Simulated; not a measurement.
Values are calculated unless marked as measured or tabulated.
Lr II, configuration [Hg] 5f14 6p5 7s2 6d1 (not the ground configuration).

Code: a radial shooting solver on a logarithmic mesh with Libxc functionals. Model: non-relativistic Kohn-Sham, LDA (Slater exchange, Perdew-Wang correlation), spin-polarised, spherical densities, point nucleus; open shells are filled with parallel spins first (spin-orbit coupling, left out, can overturn this in heavy ions); relativity is left out, which matters for an element this heavy.

Energy parts (eV):
part                       energy
total                  -912952.32
kinetic                 912728.70
electron-nucleus      -2166110.08
Hartree                 354389.53
exchange-correlation    -13960.47

Orbitals (lengths in bohr, moments of r in powers of bohr; r(max) is where P^2 peaks; r(90%) holds 90 % of the orbital's charge):
orbital,occ.,eigenvalue (eV),<r>,r(90%),r(max)
1s up,1,-126952.9,0.01468,0.0261,0.009749
1s down,1,-126952.9,0.01468,0.0261,0.009749
2s up,1,-22534.09,0.06116,0.0935,0.05258
2s down,1,-22534.04,0.06116,0.0935,0.05258
2p up,3,-21890.66,0.05149,0.0829,0.04062
2p down,3,-21890.60,0.05149,0.0829,0.04062
3s up,1,-5893.499,0.1509,0.219,0.1411
3s down,1,-5893.471,0.1509,0.219,0.1411
3p up,3,-5569.498,0.1427,0.212,0.1319
3p down,3,-5569.465,0.1427,0.212,0.1319
3d up,5,-4962.002,0.1231,0.189,0.1022
3d down,5,-4961.965,0.1231,0.189,0.1022
4s up,1,-1576.771,0.3159,0.448,0.3034
4s down,1,-1576.714,0.3159,0.448,0.3034
4p up,3,-1421.005,0.3135,0.450,0.2991
4p down,3,-1420.946,0.3135,0.449,0.2991
4d up,5,-1128.321,0.3059,0.449,0.2851
4d down,5,-1128.261,0.3059,0.449,0.2851
4f up,7,-717.5506,0.2859,0.436,0.2363
4f down,7,-717.4957,0.2859,0.436,0.2363
5s up,1,-354.2910,0.6327,0.890,0.6051
5s down,1,-354.1807,0.6327,0.890,0.6051
5p up,3,-289.5617,0.6532,0.926,0.6180
5p down,3,-289.4438,0.6531,0.926,0.6180
5d up,5,-173.7595,0.7071,1.02,0.6483
5d down,5,-173.6074,0.7067,1.02,0.6483
6s up,1,-56.1959,1.429,2.03,1.295
6s down,1,-55.1821,1.426,2.03,1.292
6p up,3,-38.0458,1.596,2.30,1.410
6p down,2,-36.9553,1.595,2.30,1.406
5f up,7,-34.3407,0.9192,1.43,0.7361
5f down,7,-33.9671,0.9146,1.42,0.7354
6d up,1,-12.5441,2.297,3.49,1.848
6d down,0,-11.5605,2.347,3.60,1.856
7s up,1,-10.3705,3.616,5.18,3.233
7s down,1,-9.9742,3.689,5.28,3.289

The highest occupied level is 7s down at -9.974 eV. The configuration is held as typed, so some empty levels lie below it. Spin moment in Bohr magnetons: 2. Virial ratio -V/T = 2.00024. Summed over all electrons, <r^2> = 81.89 bohr^2, which gives a Langevin (diamagnetic) susceptibility term of -64.9 x 10^-6 cm^3/mol. The density falls to 0.001 e/bohr^3 at r = 4.97 bohr.

Time and hardware: the run behind this took 0.34 s (wall time) on one thread (processor not recorded).
